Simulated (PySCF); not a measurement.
**Correlation energy of Au⁺ (gold, charge +1)**

[Xe] 4f14 5d9 6s1, high-spin 3D determinant (an excited configuration). Calculation: PySCF 2.14, in x2c-TZVPPall with one added diffuse shell each of s, p, d, f type (12s8p8d4f1g, 113 functions); scalar relativity by spin-free X2C-1e. Frozen: [Xe] 4f14; 10 electrons correlated.

```
  level  correlation energy (mhartree)
   CCSD                        -279.23
    (T)                          -9.33
CCSD(T)                        -288.56
```

Diagnostics: T1 = 0.0080, D1 = 0.0279, largest double amplitude 0.019.

Is a single reference adequate?

Yes, within this model without spin-orbit coupling: T1 lies below 0.03 and no double amplitude reaches 0.07.
